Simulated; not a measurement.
Zn2+, configuration [Ne] 3s1 3p6 3d10 4p1 (not the ground configuration). Method: scalar-relativistic Kohn-Sham, r2SCAN, spin-polarised, spherical densities, finite nucleus; open shells are filled with parallel spins first; meta-GGA in the generalised Kohn-Sham scheme; Fermi nuclear charge, rms radius 3.9283 fm; computed with a radial shooting solver on a logarithmic mesh with Libxc functionals.

Unscreened Slater integrals over Kohn-Sham orbitals (eV). They are taken over the spin-up orbitals.

\begin{tabular}{lr}
integral & value \\ \hline
F0(4p,4p) & 9.6659 \\
F2(4p,4p) & 5.1524 \\
F0(4p,3d) & 12.414 \\
F2(4p,3d) & 2.6035 \\
G1(4p,3d) & 1.0188 \\
G3(4p,3d) & 0.86942 \\
F0(4p,3p) & 12.555 \\
F2(4p,3p) & 2.2076 \\
G0(4p,3p) & 0.53306 \\
G2(4p,3p) & 0.61003 \\
F0(4p,3s) & 12.587 \\
G1(4p,3s) & 0.60306 \\
F0(3d,3d) & 30.921 \\
F2(3d,3d) & 14.372 \\
F4(3d,3d) & 8.9555 \\
F0(3d,3p) & 32.711 \\
F2(3d,3p) & 15.510 \\
G1(3d,3p) & 19.099 \\
G3(3d,3p) & 11.642 \\
F0(3d,3s) & 33.301 \\
G2(3d,3s) & 14.529 \\
F0(3p,3p) & 34.962 \\
F2(3p,3p) & 17.506 \\
F0(3p,3s) & 35.609 \\
G1(3p,3s) & 23.588 \\
F0(3s,3s) & 36.315 \\
\end{tabular}

Derived for the open shells (J is the average intra-shell exchange parameter used in DFT+U). 4p: J = F2/5 = 1.030 eV.

The run behind this took 0.1 s of wall time on one thread (processor not recorded).
